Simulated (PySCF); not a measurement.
Question: What does the PBE0-D3(BJ)/def2-SVP structure of RuCp(CO)2(GeH3) (`[O+]#[C-]->[Ru+]1234([GeH3])(<-[C-]#[O+])<-[cH]5[cH]->1[cH]->2[cH-]->3[cH]->45`) look like in three dimensions? (Singlet state.)

Answer: 
```xyz
19
C7H8GeO2Ru angstrom
Ru     0.1670    0.3637   -0.3782
C     -0.9628    0.4861    1.5602
C      0.0504    1.5016    1.5677
C      1.3137    0.8621    1.5020
C      1.0924   -0.5546    1.4539
C     -0.3123   -0.7797    1.5083
H     -2.0373    0.6501    1.6192
H     -0.1233    2.5751    1.6203
H      2.2835    1.3573    1.4964
H      1.8616   -1.3239    1.4180
H     -0.8041   -1.7515    1.5143
C      1.5323    0.2550   -1.6297
O      2.3996    0.1901   -2.3799
C     -0.8177    1.4602   -1.5032
O     -1.4379    2.1549   -2.1754
Ge    -0.8769   -1.5175   -1.5815
H     -2.3465   -1.7181   -1.1298
H     -0.1406   -2.8478   -1.2775
H     -0.9039   -1.3695   -3.1206
```

Any rigid rotation of these coordinates is as good. Atoms count from 1 in this order. The C–Ru distances run from 1.854 Å (Ru1–C14) to 2.258 Å (Ru1–C4), a spread of 0.404 Å. Ge16 (germanium bonded to Ru and 3 H) is distorted tetrahedral (angles from 106.4° to 114.8°). Ru1 (ruthenium bonded to 7 C and Ge) has angles from 36.6° to 162.8°.

Bonds between heavy atoms (Å): Ru1–C2 2.247, Ru1–C3 2.257, Ru1–C4 2.258, Ru1–C5 2.249, Ru1–C6 2.257, Ru1–C12 1.855, Ru1–C14 1.854, Ru1–Ge16 2.465, C2–C3 1.435, C2–C6 1.424, C3–C4 1.417, C4–C5 1.435, C5–C6 1.424, C12–O13 1.149, C14–O15 1.149.

Method: PBE0-D3(BJ)/def2-SVP geometry optimisation, gas phase, def2 core potentials past Kr in PySCF 2.14.0.

No PBE0-D3(BJ)/def2-SVP frequencies stand behind this structure, so it isn't proved a minimum. Torsions: Ru1–C2–C3–Ru1 0°, Ru1–C2–C6–Ru1 0°, Ru1–C3–C4–Ru1 0°, Ru1–C4–C5–Ru1 0°, Ru1–C5–C6–Ru1 0°.

Time and hardware: the PBE0-D3(BJ)/def2-SVP geometry optimisation behind this (19 atoms in its input) took 34 min of wall time on one thread of Intel Xeon at 2.5 GHz, with a peak memory of 1.4 GiB. The host was shared, so the time is rough.
